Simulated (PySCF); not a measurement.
Task: What does the PBE0-D3(BJ)/def2-SVP structure of InChI=1S/C8H18N2Si/c1-5-9-11(7-3,8-4)10-6-2/h7-10H,3-6H2,1-2H3 look like in three dimensions?

Result: 
```
atom  x, y, z in Å
Si1    0.0560    0.0027    0.0359
C2     0.0993   -0.0634    1.9140
C3    -0.9194    0.3213    2.6932
H4     0.9883   -0.4817    2.4073
H5    -1.8331    0.7448    2.2592
H6    -0.8949    0.2337    3.7858
C7     1.8375    0.0762   -0.5564
C8     2.2337   -0.3370   -1.7669
H9     2.5967    0.5199    0.1037
H10    1.5226   -0.7864   -2.4704
H11    3.2700   -0.2474   -2.1127
N12   -0.9683    1.3342   -0.4092
C13   -0.8394    2.6951    0.0678
C14    0.1710    3.5394   -0.6977
H15   -1.2866    1.2912   -1.3740
H16   -1.8272    3.1916    0.0394
H17   -0.5570    2.6611    1.1325
H18    1.1771    3.0949   -0.6421
H19    0.2228    4.5648   -0.2976
H20   -0.0987    3.6093   -1.7642
N21   -0.6967   -1.3391   -0.7717
C22   -0.2050   -2.7003   -0.7915
C23   -0.6186   -3.5391    0.4102
H24   -1.7126   -1.2945   -0.7605
H25   -0.5394   -3.2014   -1.7193
H26    0.8949   -2.6673   -0.8551
H27   -0.2450   -3.0968    1.3469
H28   -0.2309   -4.5676    0.3338
H29   -1.7164   -3.6004    0.4901
```

Orientation and origin are arbitrary. Atoms count from 1 in this order. The C–C distances run from 1.339 Å (C7–C8) to 1.523 Å (C13–C14), a spread of 0.184 Å. Si1 (silicon bonded to 2 C and 2 N) is distorted tetrahedral (angles from 102.6° to 116.6°). Of the pairs four or more bonds apart, C3···H17 is among the closest relative to their van der Waals radii: 2.84 Å, 98 % of the sum of Bondi's values. N12 (nitrogen bonded to C, Si and H) has angles 125.7°, 113.3° and 112.3°, sum 351.3°, 0.23 Å off the plane of its three neighbours.

Bonds between heavy atoms (Å): Si1–C2 1.880, Si1–C7 1.879, Si1–N12 1.738, Si1–N21 1.738, C2–C3 1.339, C7–C8 1.339, N12–C13 1.448, C13–C14 1.523, N21–C22 1.447, C22–C23 1.523.

Method: PySCF 2.14.0, PBE0-D3(BJ)/def2-SVP geometry optimisation, gas phase.

Point group: C2 (every atom within 0.08 Å of its image). PBE0-D3(BJ)/def2-SVP frequencies: not computed here. One conformer, not necessarily the lowest (C7–Si1–C2–C3 157°, C2–Si1–C7–C8 155°, C2–Si1–N12–C13 53°, C2–Si1–N21–C22 -67°, Si1–C2–C3–H -3° and 177°).

Hardware: Intel Xeon at 2.60 GHz, 2 threads, on a shared host. Cost: 3.5 min wall, 8.4 min CPU, 1.8 GiB resident at most. That covers the optimisation of the geometry.
